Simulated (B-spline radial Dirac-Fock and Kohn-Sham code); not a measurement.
**X-ray lines that fill the M4 vacancy in Rf⁷⁺**

System: Rf⁷⁺ in the configuration 1s2 2s2 2p6 3s2 3p6 3d10 4s2 4p6 4d10 4f14 5s2 5p6 5d10 5f11 6s2 6p6 (tabulated as the ground configuration, which this calculation does not bear out).

The computed values come from a radial B-spline solver: independent-particle radiative and Coulomb Auger rates from relativistic LDA hole-state orbitals, with Dirac-Fock energies.

| line | multipole | energy (eV) | rate (s⁻¹) | share (%) |
| --- | --- | --- | --- | --- |
| Mζ2 | E1 | 3276.3 | 2.48e+13 | 3.98 |
| M4-N3 | E1 | 3749.8 | 1.79e+12 | 0.287 |
| Mβ | E1 | – | 5.28e+14 | 84.7 |
| M4-O2 | E1 | 4878.0 | 6.28e+12 | 1.01 |
| M4-O3 | E1 | 5003.7 | 4.62e+11 | 0.0741 |
| M4-P2 | E1 | 5296.0 | 1.32e+12 | 0.211 |
| M4-O6 | E1 | 5319.2 | 6.06e+13 | 9.72 |

The listed lines hold 99.9 % of the radiative rate. A dash stands for an energy that rests on an unreliable hole state. The radiative width is 0.410 eV in the length form and 0.413 eV in the velocity form; the two differ because the transition energies are not eigenvalue differences of the potential that gave the orbitals.
